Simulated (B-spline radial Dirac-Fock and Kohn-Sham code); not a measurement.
Photoabsorption cross section of Md⁷⁺ by shell

System: the Md⁷⁺ ion, [Rn] 5f8.

Input of the calculation (task.json; shells as n, l, electrons):

```json
{"items": [{
  "Z": 101,
  "q": 7,
  "cfg": [[1, 0, 2], [2, 0, 2], [2, 1, 6], [3, 0, 2], [3, 1, 6], [3, 2, 10], [4, 0, 2], [4, 1, 6], [4, 2, 10], [4, 3, 14], [5, 0, 2], [5, 1, 6], [5, 2, 10], [5, 3, 8], [6, 0, 2], [6, 1, 6]],
  "A": 258,
  "rrms": 5.8921,
  "do": ["binding", "quiet", "photo", "scan"],
  "hv": [43.0, 47.2, 66.5, 119.0, 145.0, 257.0, 326.0, 548.0, 1350.0, 2010.0, 2170.0, 2580.0, 2860.0, 5390.0, 5750.0, 5980.0, 7080.0, 7800.0, 10700.0, 11300.0, 22400.0, 28200.0, 35200.0, 108000.0]
}]}
```

Launch: `python xray_run.py task.json out`

Calculated with a radial B-spline solver, using independent-particle photoionisation in a Dirac-Hartree-Slater potential with a Latter tail, all multipoles, thresholds from Dirac-Fock ΔSCF.

Computed thresholds (eV): K 145645.1, L1 28522.8, L2 27563.1, L3 21481.2, M1 7574.1, M2 7136.4, M3 5690.1, M4 5018.9, M5 4746.3, N1 2156.9, N2 1953.1, N3 1555.2, N4 1236.3, N5 1166.0, N6 744.5, N7 725.5, O1 599.6, O2 512.8, O3 409.4, O4 279.4, O5 263.6, O6 120.0, O7 117.3, P1 173.2, P2 141.5, P3 119.0.

```csv
photon energy (eV),total (b),K (%),L (%),M (%),N (%),O (%),P (%)
119,7.601e+06,–,–,–,–,100.0,–
145,6.148e+06,–,–,–,–,91.7,8.3
257,259900,–,–,–,–,28.9,71.1
326,613500,–,–,–,–,79.6,20.4
548,856800,–,–,–,–,93.1,6.9
1350,2.196e+06,–,–,–,85.8,13.5,0.8
2010,1.061e+06,–,–,–,85.2,13.9,0.9
2170,916900,–,–,–,85.1,14.0,0.9
2580,629300,–,–,–,84.4,14.6,1.0
2860,501000,–,–,–,84.0,15.0,1.1
5390,356100,–,–,67.7,26.3,5.5,0.5
5750,353900,–,–,72.1,22.6,4.8,0.5
5980,320800,–,–,72.0,22.7,4.8,0.5
7080,208500,–,–,71.3,23.1,5.1,0.5
7800,181300,–,–,74.0,20.9,4.7,0.5
10700,82810,–,–,74.0,20.6,4.8,0.6
11300,72210,–,–,74.0,20.5,4.9,0.6
22400,28740,–,56.2,32.3,8.9,2.3,0.4
28200,22280,–,68.7,23.1,6.3,1.6,0.3
35200,14720,–,73.4,19.5,5.4,1.4,0.3
108000,792.0,–,74.6,18.6,5.2,1.4,0.3
```

Run: 10 s of CPU time on 1 thread of Neoverse-N1 (shared host), peak memory 0.43 GiB.
